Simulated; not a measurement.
Reactions of AlBrH2, SMILES `[AlH2][Br]`.

Isolated molecules relaxed with PBE0-D4/def2-TZVP; ΔE leaves out vibrations. CCSD(T)/CBS is the MP2 limit (def2-TZVPP, def2-QZVPP) plus CCSD(T) − MP2 in def2-TZVPP, frozen cores. This one scheme is used for every species, atoms too. Functionals use def2-TZVPP. B3LYP here is the variant with VWN-RPA as its local correlation; programs differ in this. Open shells (•) are unrestricted, without spin–orbit coupling. Spin–orbit coupling would lower the free atoms: a little for Cl. def2 core potentials past Kr. For Br, I outer-core shells are correlated without core-valence functions, so the limit isn't a true one: a few kJ/mol of doubt a bond, and 10 to 20 or more in all where bonds break to atoms. Scalar relativity is left out up to krypton. One conformer a species, not always the lowest. Close contacts that the SMILES don't draw, and that count in the energies: S···Al 2.53 Å in `F[SiH]([AlH2])S`; Al···F 2.01 Å in `CB(F)[NH][AlH2]`.

```csv
reaction,ωB97X-V (kcal/mol),r2SCAN-D4 (kcal/mol),B3LYP-D4 (kcal/mol),CCSD/CBS(def2) (kcal/mol),CCSD(T)/CBS(def2) (kcal/mol)
`[AlH2][Br]` + NH₃ → `[NH2][AlH2]` + HBr,16.3,16.5,15.5,17.1,16.9
`[AlH2][Br]` + `[SiH3][O][ZnH]` → `[SiH3][O][AlH][Br]` + `[ZnH2]`,-20.5,-21.4,-22.0,-20.0,-19.9
`[AlH2][Br]` + `F[SiH](S)I` → `F[SiH]([AlH2])S` + `BrI`,70.1,69.2,67.1,72.3,71.0
`[AlH2][Br]` + Cl• → `[AlH][Br]`• + HCl,-18.3,-23.5,-19.7,-18.1,-19.5
`[AlH2][Br]` + `CB(N)F` → `CB(F)[NH][AlH2]` + HBr,18.1,17.8,18.7,18.5,17.6
`[AlH2][Br]` + `C=[CH][Al]([CH3])[SiH3]` → `[CH3][Al]([AlH2])[SiH3]` + `C=CBr`,53.6,53.6,53.3,55.3,54.7
`[AlH2][Br]` + `[NH2][AlH2]` → `[AlH2][NH][AlH2]` + HBr,16.8,16.9,16.1,17.3,16.8
`[AlH2][Br]` + `CO[CH2][AlH2]` → `C[O][AlH][Br]` + `[CH3][AlH2]`,-56.3,-58.7,-57.4,-58.5,-58.3
`[AlH2][Br]` + `SC1CO1` → `[SH][AlH][Br]` + `C1CO1`,-37.7,-39.2,-38.1,-39.5,-39.1
`[AlH2][Br]` + `F[SiH2]NC[SiH3]` → `[SiH3][CH2][AlH][Br]` + `N[SiH2]F`,-26.7,-29.1,-26.6,-28.5,-28.6
```

Largest T1 diagnostic: 0.016, for `[ZnH2]`.

Wall-clock times of runs on species here (2 to 14 atoms): PBE0-D4/def2-TZVPP single point (27 runs), 0.2 to 4.2 s each; r2SCAN-D4/def2-TZVPP single point (27 runs), 0.6 to 7.5 s each; wB97X-V/def2-TZVPP single point (27 runs), 0.6 to 12 s each; MP2/def2-QZVPP single point (18 runs), 6 to 35 s each; PBE0-D4/def2-TZVP relaxation (27 runs), 0.65 s to 2 min each; PBE0-D4/def2-TZVP vibrational analysis (23 runs), 1.5 s to 3.2 min each. They ran on 2 to 4 threads of various AMD EPYC, Arm Neoverse and Intel Xeon processors (where recorded). Some hosts were shared with other jobs. The program was a development build.
